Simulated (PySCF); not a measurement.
Species: [In(CN)H3]-, CH₃InN (charge -1).
Cartesian coordinates in Å at the PBE0-D3(BJ)/def2-SVP level; atoms count from 1:
```
atom  x, y, z in Å
In1   -0.0106   -0.0051   -0.7047
C2     0.0207    0.0149    1.5359
N3     0.0422    0.0193    2.7016
H4     1.6879   -0.0042   -1.2012
H5    -0.8752    1.4640   -1.1802
H6    -0.8650   -1.4891   -1.1513
```

Computed at PBE0/pcSseg-1 (def2-TZVP on In) (PySCF, non-relativistic but for the core potentials past Kr), with Q(14N) = 0.02044 b: N3, 14N (I = 1): χzz = -4.836 MHz, η = 0.000.

**Question.** Find the zero-field quadrupole resonance frequencies of 14N at N3.

**Answer.** From ν± = (3/4)|χ|(1 ± η/3) and ν0 = |χ|η/2: ν+ 3.627 MHz, ν− 3.627 MHz (nitrogen bonded to C).

In a crystal, neighbours and librations shift these lines. Isolated species at its PBE0-D3(BJ)/def2-SVP geometry, gas phase. Atoms past krypton carry effective core potentials; spin–orbit coupling is left out. The pcSseg-1 basis has no diffuse functions, a weakness for an anion. The small basis limits the accuracy of the gradients.

Time and hardware: the PBE0/pcSseg-1 In:def2-TZVP NMR shielding run behind this (6 atoms in its input) took 5.5 s of wall time on one thread (processor not recorded).
